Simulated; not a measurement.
Geometry optimisation, DFT PBEsol, scalar-relativistic, plane waves, PAW.

The input (input.yaml):

```yaml
accuracy: low
crystal:
  lattice:
    - [5.048742, 0.0, 0.0]
    - [2.524371, 4.372339, 0.0]
    - [0.0, 0.0, 15.776426]
  atoms:
    - { symbol: H, position: [0.1666667, 0.1666667, 0.0633857] }
    - { symbol: H, position: [0.6666667, 0.1666667, 0.0633857] }
    - { symbol: H, position: [0.1666667, 0.6666667, 0.0633857] }
    - { symbol: H, position: [0.6666667, 0.6666667, 0.0633857] }
    - { symbol: C, position: [0.1666667, 0.1666667, 0.13311] }
    - { symbol: C, position: [0.6666667, 0.1666667, 0.13311] }
    - { symbol: C, position: [0.1666667, 0.6666667, 0.13311] }
    - { symbol: C, position: [0.6666667, 0.6666667, 0.13311] }
    - { symbol: C, position: [-0.1666667, 0.3333333, 0.1657717] }
    - { symbol: C, position: [0.3333333, 0.3333333, 0.1657717] }
    - { symbol: C, position: [-0.1666667, 0.8333333, 0.1657717] }
    - { symbol: C, position: [0.3333333, 0.8333333, 0.1657717] }
    - { symbol: C, position: [-0.1666667, 0.3333333, 0.2637569] }
    - { symbol: C, position: [0.3333333, 0.3333333, 0.2637569] }
    - { symbol: C, position: [-0.1666667, 0.8333333, 0.2637569] }
    - { symbol: C, position: [0.3333333, 0.8333333, 0.2637569] }
    - { symbol: C, position: [0.0, 0.0, 0.2964186] }
    - { symbol: C, position: [0.5, 0.0, 0.2964186] }
    - { symbol: C, position: [0.0, 0.5, 0.2964186] }
    - { symbol: C, position: [0.5, 0.5, 0.2964186] }
    - { symbol: H, position: [0.0, 0.5, 0.3661429] }
    - { symbol: H, position: [0.5, 0.5, 0.3661429] }
    - { symbol: P, position: [0.2377797, 0.0227165, 0.3845247] }
    - { symbol: H, position: [0.4753504, -0.2878403, 0.3980259] }
    - { symbol: H, position: [0.3107602, 0.2602848, 0.3980259] }
    - { symbol: H, position: [-0.0727714, 0.0957051, 0.3980259] }
basis:
  ecutwfc: 420.0
kpoints:
  mp_grid: { grid: [3, 3, 1] }
hamiltonian:
  xc: pbesol
  pseudopotentials: { kind: paw, paw: { folder: soft_1 } }
scf:
  occupations: { method: fermi_dirac, width: 0.05 }
  lower_state_search: "off"
relax:
  f_tol: 0.08
  max_steps: 25
  adjacent_minimum: "off"
  constraints: [{ sites: [0, 1, 2, 3, 4, 5, 6, 7, 8, 9, 10, 11] }]
```

Run as:

```bash
$ dft run input.yaml --threads 1 --pin off --max-ram 3072MiB --backend cpu --events-out ev --progress --plain --runs-dir out
```

Question: Where does it end, and by what steps?

Answer: It converged. Limits of this set-up: thin slab, slab without dipole correction, no dispersion correction for a molecule that may bind weakly, PAW files made for another functional, low accuracy level. After 8 steps the energy has fallen by 5.417 eV; H26 moved furthest, 1.06 Å. Parted: C16–P23 (2.08 → 2.48 Å).

```tsv
step	energy less start (eV)	largest force component (eV/Å)	accepted
0	0.0000	4.072	yes
1	-2.4017	3.136	yes
2	-3.6337	2.117	yes
3	-4.4566	1.277	yes
4	-5.0178	0.753	yes
5	-5.2954	0.474	yes
6	-5.3904	0.251	yes
7	-5.3578	0.614	no
8	-5.4175	0.041	yes
```

```xyz
26
Lattice="5.0487 0.0000 0.0000 2.5244 4.3723 0.0000 0.0000 0.0000 15.7764" Properties=species:S:1:pos:R:3
H 1.262 0.729 1.000
H 3.787 0.729 1.000
H 2.524 2.915 1.000
H 5.049 2.915 1.000
C 1.262 0.729 2.100
C 3.787 0.729 2.100
C 2.524 2.915 2.100
C 5.049 2.915 2.100
C 0.000 1.457 2.615
C 2.524 1.457 2.615
C 1.262 3.644 2.615
C 3.787 3.644 2.615
C 0.013 1.452 4.154
C 2.511 1.451 4.158
C 1.261 3.671 4.245
C 3.787 3.623 4.122
C 0.062 0.000 4.660
C 2.462 0.000 4.663
C 1.261 2.206 4.636
C 3.787 2.160 4.627
H 1.255 2.214 5.754
H 3.793 2.142 5.729
P 1.215 0.220 6.407
H 1.194 -1.032 7.068
H 2.219 0.847 7.261
H 0.166 0.837 7.206
```

Whether the end is a true minimum wasn't checked by a vibrational analysis.

Time of the run: 18 s on 1 thread of AMD EPYC 9R45 96-Core Processor (Zen 5), on a shared host, peak memory 0.57 GiB.
